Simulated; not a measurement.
C9H10O3Ru⁻, that is Ru(dmbd)(CO)3 with one electron more. Charge -1, multiplicity 2. Geometry PBE-D4/def2-SVP, that of the neutral singlet; atoms count from 1.

```
atom   x (Å)   y (Å)   z (Å)
 Ru1  -0.506  -0.777  -0.857
  C2   1.340  -1.254   0.258
  C3   1.015   0.143   0.476
  C4   1.986   1.240   0.118
  C5  -0.297   0.407   1.012
  C6  -0.811   1.802   1.261
  C7  -1.122  -0.759   1.264
  H8   2.269  -1.463  -0.295
  H9   2.584   1.516   1.014
 H10   2.697   0.898  -0.658
 H11   1.488   2.158  -0.248
 H12  -0.506   2.136   2.276
 H13  -1.917   1.825   1.227
 H14  -0.426   2.542   0.535
 H15  -2.177  -0.570   1.521
 H16   1.108  -2.000   1.034
 H17  -0.693  -1.638   1.770
 C18  -2.099   0.088  -1.459
 O19  -3.077   0.622  -1.791
 C20  -1.004  -2.590  -1.183
 O21  -1.286  -3.707  -1.324
 C22   0.420  -0.418  -2.489
 O23   1.015  -0.200  -3.463
```

In the def2 sets Ru takes a core potential; there is no spin–orbit coupling. The highest occupied level of the charge -1 doublet lies above zero (up to 2.36 eV). By energy differences it is unbound by 0.77 eV (vertical, against the charge 0 singlet, at PBE0-D4/def2-SVP) and held by the finite basis.

(1) Estimate the Mulliken populations from the PBE0/def2-SVP orbitals of the program.

(2) Where does the spin sit?

(3) And the Mayer bond orders between heavy atoms (over 0.3)?

## Answers

(1) 
```csv
atom,charge (e),spin (α − β),d electrons
Ru1,-0.71,0.00,7.16
C2,0.00,0.13,–
C3,-0.27,0.03,–
C4,0.07,0.00,–
C5,-0.27,0.03,–
C6,0.07,0.00,–
C7,0.00,0.13,–
H8,0.01,-0.01,–
H9,0.01,0.00,–
H10,0.03,0.00,–
H11,0.03,0.00,–
H12,0.01,0.00,–
H13,0.03,0.00,–
H14,0.03,0.00,–
H15,0.01,-0.01,–
H16,0.03,0.00,–
H17,0.03,0.00,–
C18,0.15,0.15,–
O19,-0.14,0.05,–
C20,0.09,0.22,–
O21,-0.16,0.06,–
C22,0.15,0.15,–
O23,-0.14,0.05,–
```
Mulliken values depend strongly on the basis.

(2) Summed by element: Ru 0.00, C 0.85, H -0.01, O 0.16, of 1 unpaired in all. Largest on single atoms: C20 0.22, C22 0.15, C18 0.15.

(3) Ru1–C2 0.57 (2.21 Å); Ru1–C3 0.35 (2.22 Å); Ru1–C5 0.35 (2.22 Å); Ru1–C7 0.57 (2.21 Å); Ru1–C18 1.22 (1.91 Å); Ru1–C20 1.24 (1.91 Å); Ru1–C22 1.22 (1.91 Å); C2–C3 1.18 (1.45 Å); C3–C4 1.10 (1.51 Å); C3–C5 1.31 (1.44 Å); C5–C6 1.10 (1.51 Å); C5–C7 1.18 (1.45 Å); C18–O19 2.21 (1.16 Å); C20–O21 2.19 (1.16 Å); C22–O23 2.21 (1.16 Å).
